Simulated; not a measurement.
Reactions of H₃IOSi, SMILES `O[SiH2]I`.

Gas-phase electronic energies from the program, PBE0-D4/def2-TZVP geometries. CCSD(T)/CBS is the MP2 limit (def2-TZVPP, def2-QZVPP) plus CCSD(T) − MP2 in def2-TZVPP, frozen cores. This one scheme is used for every species. Double bonds are as drawn, so ΔE can hold a change between cis and trans. def2 core potentials past Kr. For Br, Ge, I outer-core shells are correlated without core-valence functions, which leaves a few kJ/mol of doubt a bond. Scalar relativity is left out up to krypton. Each species was taken in one conformer, which may not be the lowest.

```tsv
reaction	CCSD(T)/CBS(def2) (eV)
`O[SiH2]I` + `N#CN` → `N#CN[SiH2]O` + HI	0.23
`O[SiH2]I` + `C=C[Si](N)(F)OC` → `C=C[SiH](O)I` + `CO[SiH](N)F`	-0.03
`O[SiH2]I` + `O[SiH2]/C=[CH]\[GeH2][OH]` → `O[SiH2]/C=C\[SiH2]O` + `[OH][GeH2][I]`	?
`O[SiH2]I` + `CB(O)CO` → `CB(O)[SiH2]I` + `OCO`	1.55
`O[SiH2]I` + `S[SiH](Cl)Cl` → `O[SiH2]S[SiH](Cl)Cl` + HI	?
`O[SiH2]I` + `[OH][GeH2][SiH](O)F` → `O[SiH](F)[SiH2]I` + `[OH][GeH2][OH]`	0.59
`O[SiH2]I` + `[SiH3]P` → `O[SiH2]P[SiH3]` + HI	0.66
`O[SiH2]I` + `CC(=N)N` → `N[SiH2]I` + `CC(=N)O`	0.31
`O[SiH2]I` + `S[SiH](Cl)CCl` → `O[SiH2][SiH](S)Cl` + `ClCI`	?
`O[SiH2]I` + `F[CH2][GeH2][Br]` → `O[SiH](I)CF` + `[GeH3][Br]`	-0.10
```

Q: Fill in the missing values. (Estimate.)

A: Computed: `O[SiH2]I` + `O[SiH2]/C=[CH]\[GeH2][OH]` → `O[SiH2]/C=C\[SiH2]O` + `[OH][GeH2][I]`: -0.10 eV; `O[SiH2]I` + `S[SiH](Cl)Cl` → `O[SiH2]S[SiH](Cl)Cl` + HI: +0.14 eV; `O[SiH2]I` + `S[SiH](Cl)CCl` → `O[SiH2][SiH](S)Cl` + `ClCI`: +1.59 eV.

Largest T1 diagnostic: 0.014, for `N#CN`.

Wall-clock times of runs on species here (2 to 15 atoms): PBE0-D4/def2-TZVPP single point (29 runs), 0.35 to 51 s each on 2 to 4 threads, plus one NVIDIA H100 GPU for 4 of the runs; PBE0-D4/def2-TZVP vibrational analysis (19 runs), 3.6 s to 6.1 min each on 2 to 4 threads. They ran on various AMD EPYC, Arm Neoverse and Intel Xeon processors (where recorded). Some hosts and some GPUs were shared, so the times are rough. The program was a development build.
